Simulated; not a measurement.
Question: Coulomb parameter of the 6d shell of the bohrium ion Bh2+ in the model configuration [Rn] 5f14 6d4 7s1, as a second difference U = [E(n + 0.25) + E(n - 0.25) - 2 E(n)] / (0.25)^2 with all orbitals relaxed. "Bare": the charge of the atom changes with n. "Screened": the 7s shell takes up the change at fixed total charge, which measures U(6d,6d) + U(7s,7s) - 2 U(6d,7s). All-electron calculation, scalar-relativistic Kohn-Sham, BLYP, spin-unpolarised, spherical densities, point nucleus. Program: a radial shooting solver on a logarithmic mesh with Libxc functionals. Estimate both.

Answer: U(bare) = 10.192 eV, U(screened by 7s) = 0.435 eV, against the Slater integral F0(6d,6d) = 12.447 eV with frozen orbitals.

Run times: 5 timed runs behind this took 0.16 to 0.17 s of wall time each (median 0.17 s), on one thread (processor not recorded).
